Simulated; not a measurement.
The numbers below are computed, except where a source is named.
The platinum ion Pt2+, 76 electrons, occupied as [Xe] 4f14 5d7.75 6s0.25 (fractional occupations, a model configuration). Level of theory: Dirac Kohn-Sham, PBEsol, spin-unpolarised, spherical densities, finite nucleus; open shells are shared between the two j in proportion to 2j + 1; Fermi nuclear charge, rms radius 5.427 fm (a radial shooting solver on a logarithmic mesh with Libxc functionals).

Normalised radial functions P(r) = r R(r) (large component), r in bohr:

r,5p1/2,5p3/2,6s1/2
0.0006451,0.0056,0.0006,0.0204
0.00101,0.0088,0.0014,0.0286
0.00158,0.0141,0.0032,0.0392
0.002474,0.0234,0.0072,0.0521
0.003872,0.0397,0.0161,0.0656
0.00606,0.0685,0.0348,0.0752
0.009485,0.1170,0.0715,0.0717
0.01485,0.1896,0.1353,0.0415
0.02324,0.2713,0.2226,-0.0237
0.03637,0.2948,0.2839,-0.0999
0.05692,0.1339,0.1947,-0.1032
0.08909,-0.2371,-0.1332,0.0401
0.1394,-0.4097,-0.4005,0.1681
0.2183,0.1373,-0.0067,-0.0324
0.3416,0.6205,0.5840,-0.2369
0.5347,-0.1977,0.0164,0.1364
0.8369,-1.1259,-0.9943,0.3493
1.31,-0.8222,-0.9069,-0.2433
2.05,-0.2121,-0.2930,-0.7387
3.209,-0.0166,-0.0311,-0.5072
5.022,-0.0002,-0.0007,-0.1199
7.861,0.0000,0.0000,-0.0067

5p1/2: eigenvalue -88.661 eV, 3 radial nodes at r = 0.0681, 0.202, 0.498 bohr, <r> = 1.03 bohr, 90 % of the charge inside 1.49 bohr. 5p3/2: eigenvalue -73.549 eV, 3 radial nodes at r = 0.0764, 0.219, 0.538 bohr, <r> = 1.13 bohr, 90 % of the charge inside 1.64 bohr. 6s1/2: eigenvalue -22.461 eV, 5 radial nodes at r = 0.0202, 0.0810, 0.209, 0.475, 1.13 bohr, <r> = 2.47 bohr, 90 % of the charge inside 3.57 bohr.

The calculation behind this took 0.16 s of wall time on one thread of Arm Neoverse V2. The host was shared with other jobs, which can slow a run.
